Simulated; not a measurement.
Ra II, configuration [Rn] 7f1 (not the ground configuration).

Calculated with a radial shooting solver on a logarithmic mesh with Libxc functionals: Dirac Kohn-Sham, LDA (Slater exchange, Perdew-Wang correlation), spin-unpolarised, spherical densities, finite nucleus; open shells fill j = l - 1/2 first; Fermi nuclear charge, rms radius 5.7211 fm.

Energy parts (eV):
part                       energy
total                  -680975.17
kinetic                 814553.29
electron-nucleus      -1740126.20
Hartree                 256252.77
exchange-correlation    -11655.03

Orbitals (lengths in bohr, moments of r in powers of bohr; <r^-3> diverges for s and p1/2; r(90%) holds 90 % of the orbital's charge):
orbital  occ.  eigenvalue (eV)    <1/r>      <r>   <r^-3>  r(90%)  small-component weight
1s1/2       2        -103832.4    113.3  0.01458        -  0.0269                1.15e-01
2s1/2       2        -19074.26    28.39  0.06050        -  0.0954                2.68e-02
2p1/2       2        -18385.68    28.38  0.04923        -  0.0829                2.70e-02
2p3/2       4        -15313.93    21.64  0.05891    30060  0.0957                2.32e-02
3s1/2       2        -4737.933    10.37   0.1573        -   0.232                9.13e-03
3p1/2       2        -4421.279    10.29   0.1481        -   0.224                9.10e-03
3p3/2       4        -3722.217    8.519   0.1656     7311   0.248                7.99e-03
3d3/2       4        -3205.062    8.425   0.1432     1295   0.223                7.88e-03
3d5/2       6        -3059.951    8.051   0.1484     1022   0.229                7.60e-03
4s1/2       2        -1168.841    4.438   0.3440        -   0.493                3.25e-03
4p1/2       2        -1027.616    4.332   0.3431        -   0.498                3.16e-03
4p3/2       4        -849.3884    3.717   0.3789     1877   0.548                2.73e-03
4d3/2       4        -620.0501    3.533   0.3780    308.4   0.561                2.52e-03
4d5/2       6        -586.9286    3.401   0.3891    237.0   0.577                2.41e-03
4f5/2       6        -286.3913    3.112   0.3851    56.33   0.602                2.07e-03
4f7/2       8        -278.1551    3.063   0.3907    53.00   0.610                2.03e-03
5s1/2       2        -251.3914    1.931   0.7321        -    1.04                9.89e-04
5p1/2       2        -198.6179    1.817   0.7674        -    1.10                8.99e-04
5p3/2       4        -159.2349    1.591   0.8495    412.1    1.21                7.56e-04
5d3/2       4         -82.4196    1.353   0.9792    52.99    1.44                5.69e-04
5d5/2       6         -76.8374    1.304    1.011    40.06    1.48                5.37e-04
6s1/2       2         -45.0556   0.7883    1.671        -    2.38                2.20e-04
6p1/2       2         -30.9647   0.6872    1.896        -    2.74                1.70e-04
6p3/2       4         -25.1236   0.5998    2.135    59.31    3.08                1.34e-04
7f5/2       1          -1.7045  0.08981    16.16  0.09117    22.6                7.05e-06
7f7/2       0          -1.6914  0.09142    16.15  0.09343    22.7                7.44e-06

The highest occupied level is 7f5/2 at -1.704 eV. Summed over all electrons, <r^2> = 353.4 bohr^2, which gives a Langevin (diamagnetic) susceptibility term of -280 x 10^-6 cm^3/mol.

The run behind this took 0.22 s of wall time on one thread (processor not recorded).
